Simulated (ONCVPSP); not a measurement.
# PW91 ONCV dataset for Os, scalar-relativistic all-electron reference.

ONCVPSP 4.0.1 was run on this input:

```
# ATOM AND REFERENCE CONFIGURATION
# atsym  z   nc   nv     iexc    psfile
  Os 76.00   10    4  -109134      upf
#
#   n    l    f
    1    0    2.00
    2    0    2.00
    2    1    6.00
    3    0    2.00
    3    1    6.00
    3    2   10.00
    4    0    2.00
    4    1    6.00
    4    2   10.00
    4    3   14.00
    5    0    2.00
    5    1    6.00
    5    2    6.00
    6    0    1.50
#
# PSEUDOPOTENTIAL AND OPTIMIZATION
# lmax
    2
#
#   l,   rc,      ep,       ncon, nbas, qcut
    0    1.70    0.00    4    8    8.00
    1    1.30    0.00    4    8    7.30
    2    2.65    0.00    4    9    6.60
#
# LOCAL POTENTIAL
# lloc, lpopt,  rc(5),   dvloc0
    4    5    1.20    0.00
#
# VANDERBILT-KLEINMAN-BYLANDER PROJECTORs
# l, nproj, debl
    0    3    1.90
    1    2    3.60
    2    1    1.40
#
# MODEL CORE CHARGE
# icmod, fcfact, rcfact
    1    0.45    0.00
#
# LOG DERIVATIVE ANALYSIS
# epsh1, epsh2, depsh
   -5.00    5.00    0.04
#
# OUTPUT GRID
# rlmax, drl
    6.00    0.01
#
# TEST CONFIGURATIONS
# ncnf
    4
# nvcnf
#   n    l    f
    4
    5    0    2.00
    5    1    6.00
    5    2    6.00
    6    0    2.00
#
    4
    5    0    2.00
    5    1    6.00
    5    2    6.00
    6    0    1.00
#
    4
    5    0    2.00
    5    1    6.00
    5    2    6.00
    6    0    0.00
#
    4
    5    0    2.00
    5    1    6.00
    5    2    5.00
    6    0    2.00
#
```

Command:

```bash
oncvpsp.x < Os.dat > Os.out
```

The program printed (shortened: citation, most of the input echo, consistency checks and plot data are left out):

```
ONCVPSP  (Optimized Norm-Conservinng Vanderbilt PSeudopotential)
scalar-relativistic version 4.0.1

#   n    l    f        energy (Ha)
    1    0    2.00    -2.7154423E+03
    2    0    2.00    -4.7303650E+02
    2    1    6.00    -4.1188141E+02
    3    0    2.00    -1.1019126E+02
    3    1    6.00    -9.2238436E+01
    3    2   10.00    -7.2193588E+01
    4    0    2.00    -2.3365445E+01
    4    1    6.00    -1.7477991E+01
    4    2   10.00    -1.0172282E+01
    4    3   14.00    -2.0556953E+00
    5    0    2.00    -3.5105085E+00
    5    1    6.00    -2.0140850E+00
    5    2    6.00    -3.7239155E-01
    6    0    1.50    -3.5354135E-01

Reference configufation results
  iterations    31
  all-electron total energy (Ha)   -1.72554061D+04

Begin loop to  construct optimized pseudo wave functions
and semi-local pseudopoentials for all angular momenta

   Wellstate for l =  0  n =  7
     eigenvalue =   1.5465
     asymptotic potential =   2.0465
     half-point radius =  3.0326

Calculating optimized projector #   1

 for l=   0

    Fraction of norm inside rc  0.967930
    Optimizing pswf for qcut=   8.00 a_B^-1,  ecut=  31.98 Ha
    Residual kinetic energy error=  4.41D-07 Ha

    Energy error per electron        Cutoff
         Ha          eV             Ha
         0.01000     0.27211       16.43
         0.00100     0.02721       21.44
         0.00010     0.00272       25.35
         0.00001     0.00027       28.30

Calculating optimized projector #   2

 for l=   0

    Fraction of norm inside rc  0.088202
    Optimizing pswf for qcut=   8.00 a_B^-1,  ecut=  31.98 Ha
    Residual kinetic energy error=  1.04D-06 Ha

    Energy error per electron        Cutoff
         Ha          eV             Ha
         0.01000     0.27211       13.90
         0.00100     0.02721       20.51
         0.00010     0.00272       25.26
         0.00001     0.00027       28.75

Calculating optimized projector #   3

 for l=   0

    Fraction of norm inside rc  0.129231
    Optimizing pswf for qcut=   8.00 a_B^-1,  ecut=  31.98 Ha
    Residual kinetic energy error=  4.52D-06 Ha

    Energy error per electron        Cutoff
         Ha          eV             Ha
         0.01000     0.27211       17.31
         0.00100     0.02721       23.25
         0.00010     0.00272       27.57
         0.00001     0.00027       30.84

   Wellstate for l =  1  n =  7
     eigenvalue =   1.5859
     asymptotic potential =   2.0859
     half-point radius =  3.3980

Calculating optimized projector #   1

 for l=   1

    Fraction of norm inside rc  0.672540
    Optimizing pswf for qcut=   7.29 a_B^-1,  ecut=  26.57 Ha
    Residual kinetic energy error=  1.73D-03 Ha

    Energy error per electron        Cutoff
         Ha          eV             Ha
         0.01000     0.27211       20.06
         0.00100     0.02721       37.29
         0.00010     0.00272      113.31
         0.00001     0.00027      133.73

Calculating optimized projector #   2

 for l=   1

    Fraction of norm inside rc  0.048701
    Optimizing pswf for qcut=   7.29 a_B^-1,  ecut=  26.57 Ha
    Residual kinetic energy error=  8.85D-04 Ha

    Energy error per electron        Cutoff
         Ha          eV             Ha
         0.01000     0.27211       12.82
         0.00100     0.02721       26.19
         0.00010     0.00272       50.14
         0.00001     0.00027      114.73

Calculating optimized projector #   1

 for l=   2

    Fraction of norm inside rc  0.873761
    Optimizing pswf for qcut=   6.60 a_B^-1,  ecut=  21.80 Ha
    Residual kinetic energy error=  1.88D-08 Ha

    Energy error per electron        Cutoff
         Ha          eV             Ha
         0.01000     0.27211       10.69
         0.00100     0.02721       13.61
         0.00010     0.00272       15.98
         0.00001     0.00027       17.96

Construct Vanderbilt / Kleinmman-Bylander projectors

B matrix Hermiticity error, ll=   0
   1   2    5.0326E-04
   1   3   -8.9909E-04
   2   3    1.3017E-04

  Orthonormal projector coefficients  1.7996E+01  4.1874E+00  5.7512E-01

B matrix Hermiticity error, ll=   1
   1   2   -5.4726E-04

  Orthonormal projector coefficients  1.1648E+01  2.2952E+00

Model core correction analysis
  based on d2Exc/dn_idn_j

d2excae - all-electron derivatives

   -2.859890D-02   -2.489538D-02   -1.201754D-02   -1.810337D-03
   -2.489564D-02   -2.472435D-02   -1.538565D-02   -2.662591D-03
   -1.202615D-02   -1.542668D-02   -1.703067D-02   -7.873553D-03
   -1.837118D-03   -2.808032D-03   -8.530130D-03   -9.981527D-03

d2excps - pseudofunction derivatives with no core correction

   -5.060617D-02   -3.469747D-02   -1.363127D-02   -3.940749D-03
   -3.469942D-02   -3.186515D-02   -1.720909D-02   -3.446849D-03
   -1.364021D-02   -1.725044D-02   -1.841201D-02   -8.144682D-03
   -3.968604D-03   -3.593057D-03   -8.804829D-03   -1.021035D-02

rms 2nd derivative error    6.854695E-03

Polynomial model core charge

d2excps - pseudofunction derivatives with core correction

   -2.521166D-02   -2.311469D-02   -1.119881D-02   -1.656630D-03
   -2.311486D-02   -2.465218D-02   -1.535528D-02   -2.537493D-03
   -1.120736D-02   -1.539628D-02   -1.768777D-02   -7.937249D-03
   -1.683389D-03   -2.682882D-03   -8.593871D-03   -9.931840D-03

rms 2nd derivative error    1.109170E-03

Pseudoatom total energy  -91.735324

Diagnostic tests using Vanderbilt-Kleinman-Bylander pseudopotentials
  1 or more projectors used as specified by nproj input data

   l    rcore       rmatch      e in        delta e   norm test  slope test

   0   1.7074509   1.7592928  -3.5105085   0.0000044   1.0002579   1.0002408
   0   1.7074509   1.7592928  -0.3535414   0.0000044   1.0000447   1.0000358
   0   1.7074509   1.7592928   1.5464586   0.0000442   1.0003038   1.0003038

   1   1.3044850   1.3440920  -2.0140850  -0.0000225   1.0001809   1.0002136
   1   1.3044850   1.3440920   1.5859150   0.0000260   1.0006209   1.0006209

   2   2.6582683   2.7389790  -0.3723916  -0.0000005   0.9999980   1.0000032

 Testing for bound ghosts
   n   l    E NL Schr. Eq   E Basis Diag.   E Cutoff

   1   0       -3.510504       -3.510504    120.54
   2   0       -0.353537       -0.322673    120.54

   2   1       -2.014108       -2.013856    177.79

   3   2       -0.372392       -0.372349     48.89

 Testing for highly-localized positive-energy ghosts
       l    <radius>/rc     E Basis Diag.   E Cutoff

       0        0.670836       11.948510    120.54  WARNING - GHOST(+)

Test configuration 0

   n   l     f        eae           eps        diff
   1   0  2.0000-2715.44229782
   2   0  2.0000 -473.03650177
   2   1  6.0000 -411.88140554
   3   0  2.0000 -110.19126122
   3   1  6.0000  -92.23843598
   3   2 10.0000  -72.19358816
   4   0  2.0000  -23.36544540
   4   1  6.0000  -17.47799121
   4   2 10.0000  -10.17228242
   4   3 14.0000   -2.05569527
   5   0  2.0000   -3.51050851   -3.51050408    4.42D-06
   5   1  6.0000   -2.01408504   -2.01410756   -2.25D-05
   5   2  6.0000   -0.37239155   -0.37239208   -5.28D-07
   6   0  1.5000   -0.35354135   -0.35353692    4.43D-06

    Total energies and differences
      AE_ref= -1.72554061D+04  AE_tst= -1.72554061D+04  dif=  0.00D+00
      PS_ref= -9.17353237D+01  PS_tst= -9.17353237D+01  dif= -5.68D-14
      PSP excitation error=  5.68D-14

Test configuration 1

   n   l     f        eae           eps        diff
   1   0  2.0000-2715.29907558
   2   0  2.0000 -472.89430179
   2   1  6.0000 -411.73917967
   3   0  2.0000 -110.04886159
   3   1  6.0000  -92.09603487
   3   2 10.0000  -72.05127099
   4   0  2.0000  -23.22293612
   4   1  6.0000  -17.33549632
   4   2 10.0000  -10.02983739
   4   3 14.0000   -1.91323983
   5   0  2.0000   -3.36768317   -3.36687002    8.13D-04
   5   1  6.0000   -1.87067486   -1.87040720    2.68D-04
   5   2  6.0000   -0.23193443   -0.23187821    5.62D-05
   6   0  2.0000   -0.22818788   -0.22817290    1.50D-05

    Total energies and differences
      AE_ref= -1.72554061D+04  AE_tst= -1.72555512D+04  dif= -1.45D-01
      PS_ref= -9.17353237D+01  PS_tst= -9.18804325D+01  dif= -1.45D-01
      PSP excitation error=  4.92D-05

Test configuration 2

   n   l     f        eae           eps        diff
   1   0  2.0000-2715.59668362
   2   0  2.0000 -473.18966898
   2   1  6.0000 -412.03460601
   3   0  2.0000 -110.34458796
   3   1  6.0000  -92.39176465
   3   2 10.0000  -72.34682843
   4   0  2.0000  -23.51886763
   4   1  6.0000  -17.63139449
   4   2 10.0000  -10.32562341
   4   3 14.0000   -2.20901696
   5   0  2.0000   -3.66404386   -3.66510239   -1.06D-03
   5   1  6.0000   -2.16805555   -2.16850043   -4.45D-04
   5   2  6.0000   -0.52217050   -0.52227050   -1.00D-04
   6   0  1.0000   -0.48578545   -0.48583897   -5.35D-05

    Total energies and differences
      AE_ref= -1.72554061D+04  AE_tst= -1.72551966D+04  dif=  2.09D-01
      PS_ref= -9.17353237D+01  PS_tst= -9.15257426D+01  dif=  2.10D-01
      PSP excitation error= -8.38D-05

Test configuration 3

   n   l     f        eae           eps        diff
   1   0  2.0000-2715.93496104
   2   0  2.0000 -473.52492995
   2   1  6.0000 -412.36995622
   3   0  2.0000 -110.68000348
   3   1  6.0000  -92.72718542
   3   2 10.0000  -72.68206621
   4   0  2.0000  -23.85441460
   4   1  6.0000  -17.96688960
   4   2 10.0000  -10.66095672
   4   3 14.0000   -2.54420609
   5   0  2.0000   -3.99906178   -4.00312715   -4.07D-03
   5   1  6.0000   -2.50328157   -2.50507651   -1.79D-03
   5   2  6.0000   -0.84528377   -0.84578846   -5.05D-04

    Total energies and differences
      AE_ref= -1.72554061D+04  AE_tst= -1.72545720D+04  dif=  8.34D-01
      PS_ref= -9.17353237D+01  PS_tst= -9.09007692D+01  dif=  8.35D-01
      PSP excitation error= -4.97D-04

Test configuration 4

   n   l     f        eae           eps        diff
   1   0  2.0000-2715.70943631
   2   0  2.0000 -473.30736695
   2   1  6.0000 -412.15218998
   3   0  2.0000 -110.46048711
   3   1  6.0000  -92.50765780
   3   2 10.0000  -72.46325430
   4   0  2.0000  -23.63403077
   4   1  6.0000  -17.74662989
   4   2 10.0000  -10.44108935
   4   3 14.0000   -2.32403086
   5   0  2.0000   -3.77421308   -3.77213668    2.08D-03
   5   1  6.0000   -2.27062552   -2.27007311    5.52D-04
   5   2  5.0000   -0.59760109   -0.59702275    5.78D-04
   6   0  2.0000   -0.52383920   -0.52389243   -5.32D-05

    Total energies and differences
      AE_ref= -1.72554061D+04  AE_tst= -1.72551417D+04  dif=  2.64D-01
      PS_ref= -9.17353237D+01  PS_tst= -9.14712665D+01  dif=  2.64D-01
      PSP excitation error=  3.05D-04
```

The run took about 4.9 s on one core of a shared server CPU.
